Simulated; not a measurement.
Reactions of C$_{3}$H$_{8}$SSi (`C=CS[SiH2]C`).

Computed with an electronic-structure code on PBE0-D4/def2-TZVP structures; ΔE is electronic, products minus reactants. CBS: MP2 limit from def2 TZ/QZ plus the TZ coupled-cluster correction, frozen cores. This one scheme is used for every species. DFT in def2-TZVPP. For Ge outer-core shells are correlated without core-valence functions, which leaves a few kJ/mol of doubt a bond. Scalar relativity is left out up to krypton. Each species was taken in one conformer, which may not be the lowest.

| reaction | ωB97M-V (kcal/mol) | CCSD(T)/CBS(def2) (kcal/mol) |
| --- | --- | --- |
| `C=CS[SiH2]C` + `BNC` → `BN(C)[SiH2]C` + `C=CS` | 4.6 | 4.6 |
| `C=CS[SiH2]C` + `N[SiH2]F` → `C[SiH2]N[SiH2]F` + `C=CS` | 0.2 | 0.4 |
| `C=CS[SiH2]C` + `N=C(F)Cl` → `C/N=C(/F)Cl` + `C=CS[SiH3]` | 16.4 | 16.1 |
| `C=CS[SiH2]C` + `BC(=C)C[SiH3]` → `BC(=C)[SiH2]C` + `C=CSC[SiH3]` | 17.2 | 17.3 |
| `C=CS[SiH2]C` + `[OH][Ge][OH]` → `C[O][Ge][OH]` + `C=CS[SiH3]` | 23.0 | 22.7 |
| `C=CS[SiH2]C` + H–F → `C[SiH2]F` + `C=CS` | -19.4 | -17.9 |
| `C=CS[SiH2]C` + H₂ → `C[SiH3]` + `C=CS` | 9.1 | 10.0 |
| `C=CS[SiH2]C` + `PS` → `C[SiH2]SP` + `C=CS` | -1.1 | -1.1 |

Largest T1 diagnostic: 0.015, for `C[O][Ge][OH]`.

Wall times of runs on species here (2 to 15 atoms): PBE0-D4/def2-TZVPP single point (20 runs), 0.05 to 5.5 s each; PBE0-D4/def2-TZVP vibrational analysis (16 runs), 0.15 s to 5.9 min each. They ran on 2 to 4 threads of various AMD EPYC, Arm Neoverse and Intel Xeon processors (where recorded). Some hosts were shared, so the times are rough. The program was a development build.
